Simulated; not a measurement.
Ideal-gas functions of BH₆InSi (`B[SiH2][InH2]`) at 400 K and 1 bar, from a frequency run at PBE0-D4/def2-TZVP.

Molar mass 159.76 g/mol, point group Cs (symmetry number 1), electronic degeneracy 1, moments of inertia 45.502, 213.967, 249.132 u Å². Harmonic wavenumbers (cm⁻¹, unscaled): 81, 170, 228, 320, 337, 351, 491, 497, 611, 689, 725, 757, 832, 947, 1110, 1793, 1822, 2220, 2235, 2555, 2640.

Use S(trans) = R[1.5 ln M + 2.5 ln T − 1.1517]; rotational temperatures θ = 24.2544 K / I; S(rot) = R[ln(√π/σ · √(T³/θAθBθC)) + 1.5]; for each mode x = 1.438777 ν̃/T, S = R[x/(eˣ − 1) − ln(1 − e⁻ˣ)] and H = RT x/(eˣ − 1); 1 cm⁻¹ = 0.0119627 kJ/mol; R = 8.31446 J/(mol·K).

By hand: the entropy, in J/(mol·K).

Translation 178.2. Rotation: θ = 0.533, 0.1134, 0.0974 K, giving 113.3. Vibration, mode by mode: 18.60, 12.53, 10.19, 7.59, 7.21, 6.91, 4.59, 4.51, 3.26, 2.62, 2.36, 2.16, 1.74, 1.25, 0.78, 0.10, 0.09, 0.03, 0.02, 0.01, 0.01, in all 86.5. Electronic 0.0. Sum 378.0 J/(mol·K).

By hand: H − E and G − E in kJ/mol, counted from the electronic energy.

Zero-point energy ½ × 21411 × 0.0119627 = 128.1; thermal vibration 19.2; translation, rotation and pV give 4 RT = 13.3. H − E = 160.6 kJ/mol, and G − E = 160.6 − 400 × 378.0/1000 = 9.4 kJ/mol.

Vibration gives 23 % of the entropy, 18.6 J/(mol·K) of it from the mode under 150 cm⁻¹: soft modes count most, and the harmonic formula is weakest for them.

Wall-clock times of runs on this molecule (9 atoms): PBE0-D4/def2-TZVP relaxation, 26 s; PBE0-D4/def2-TZVP vibrational analysis, 2 min. They ran on 2 threads of Arm Neoverse V2. The hosts were shared, so the times are rough. The program was a development build.
